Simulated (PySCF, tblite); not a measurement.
Isomers of C3H10NPSi. Calculated harmonic vibrations of the isolated species, GFN2-xTB (tblite), most abundant isotopes, no scaling. Against measured fundamentals such values can be off by several per cent, at times by over 20. Modes of hydrogen on phosphorus and silicon can be 10 to 20 % off. One conformer each.

Electronic energies: PBE0/pcSseg-1 single points on the GFN2-xTB geometries (PySCF, gas phase).

```tsv
SMILES	electronic energy, lowest = 0 (kJ/mol)
[H]/P=C(/[SiH3])N(C)C	105.0
CP1(=N[SiH3])CC1	68.8
CC/C=N/[SiH2]P	0.0
```

How do GFN2-xTB zero-point energies change the relative energies?

```csv
SMILES,ZPE (kJ/mol),of it from modes above 1550 cm⁻¹,electronic (kJ/mol),"with ZPE, lowest = 0 (kJ/mol)",lowest mode (cm⁻¹),rings
CC/C=N/[SiH2]P,313.5,172.2,0.0,0.0,37,0
CP1(=N[SiH3])CC1,310.6,166.7,68.8,66.0,56,1
[H]/P=C(/[SiH3])N(C)C,312.8,160.3,105.0,104.2,50,0
```

The zero-point energies span 2.9 kJ/mol, from `CP1(=N[SiH3])CC1` to `CC/C=N/[SiH2]P`. The order is unchanged.

And how do the electronic energies of GFN2-xTB itself compare?

`CC/C=N/[SiH2]P` 0.0; `CP1(=N[SiH3])CC1` 62.1; `[H]/P=C(/[SiH3])N(C)C` 91.2 kJ/mol, lowest = 0. Against the energies above, taken from the same isomer `CC/C=N/[SiH2]P`, the largest difference is 13.8 kJ/mol.

Wall time of the runs with 16 atoms in the input, where recorded: PBE0/pcSseg-1 NMR shielding in PySCF (3 runs), 23 to 62 s each. They ran on one thread of Arm Neoverse N1 or Arm Neoverse V1 (where recorded). Some hosts were shared with other jobs, which can slow a run.
